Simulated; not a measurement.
Reaction (cleavage of the Si–Si bond): `CS[SiH2][SiH2]N` + HI → `CS[SiH2]I` + `N[SiH3]`

Calculated with an electronic-structure code (gas phase, PBE0-D4/def2-TZVP geometries, no zero-point term in ΔE). CBS: MP2 limit from def2 TZ/QZ plus the TZ coupled-cluster correction, frozen cores. This one scheme is used for every species. DFT in def2-TZVPP. B3LYP here is the variant with VWN-RPA as its local correlation; programs differ in this. Elements past krypton have def2 core potentials. For I outer-core shells are correlated without core-valence functions, which leaves a few kJ/mol of doubt a bond. Each species was taken in one conformer, which may not be the lowest.

```json
{"level": "PBE0-D4", "ΔE (kJ/mol)": "-83.2", "difference from CCSD(T)/CBS": "11.2"}
{"level": "B3LYP-D4", "ΔE (kJ/mol)": "-86.3", "difference from CCSD(T)/CBS": "8.1"}
{"level": "ωB97X-V", "ΔE (kJ/mol)": "-87.3", "difference from CCSD(T)/CBS": "7.1"}
{"level": "ωB97M-V", "ΔE (kJ/mol)": "-92.4", "difference from CCSD(T)/CBS": "2.0"}
{"level": "B2PLYP", "ΔE (kJ/mol)": "-95.2", "difference from CCSD(T)/CBS": "-0.8"}
{"level": "HF/def2-TZVPP", "ΔE (kJ/mol)": "-107.3", "difference from CCSD(T)/CBS": "-12.9"}
{"level": "CCSD(T)/def2-TZVPP", "ΔE (kJ/mol)": "-87.0", "difference from CCSD(T)/CBS": "7.4"}
{"level": "HF/def2-QZVPP", "ΔE (kJ/mol)": "-108.3", "difference from CCSD(T)/CBS": "-13.9"}
{"level": "SCS-MP2/def2-QZVPP", "ΔE (kJ/mol)": "-104.1", "difference from CCSD(T)/CBS": "-9.7"}
{"level": "MP2/CBS(def2)", "ΔE (kJ/mol)": "-108.9", "difference from CCSD(T)/CBS": "-14.5"}
{"level": "CCSD(T)/CBS", "ΔE (kJ/mol)": "-94.4", "difference from CCSD(T)/CBS": "0"}
```

Largest T1 diagnostic among the species: 0.011.

From PBE to PBE0 (25 % exact exchange), in def2-TZVPP and without D4, ΔE moves by −4.8 kJ/mol. In def2-TZVPP, CCSD(T) changes the Hartree–Fock value by +20.3 kJ/mol (the triples alone add +1.4 kJ/mol) and MP2 changes it by +5.9 kJ/mol.

CCSD(T)/CBS has its own doubt, a few kJ/mol and more with outer-core shells, so smaller differences from it don't rank the levels.

Wall-clock times of runs on species here (2 to 14 atoms): PBE0-D4/def2-TZVPP single point (4 runs), 0.35 to 3.2 s each on 2 to 4 threads, plus one NVIDIA H100 GPU for one of the runs; wB97X-V/def2-TZVPP single point (4 runs), 0.9 to 8.5 s each on 2 to 4 threads, plus one NVIDIA H100 GPU for one of the runs; MP2/def2-QZVPP single point (2 runs), 6.5 to 17 s each on 2 to 4 threads, plus one NVIDIA H100 GPU for one of the runs; CCSD(T)/def2-QZVPP single point (2 runs), 2.6 to 49 s each on 2 to 4 threads. They ran on AMD EPYC 7R13 or Arm Neoverse V2 (where recorded). Some hosts and some GPUs were shared, and the program was a development build.
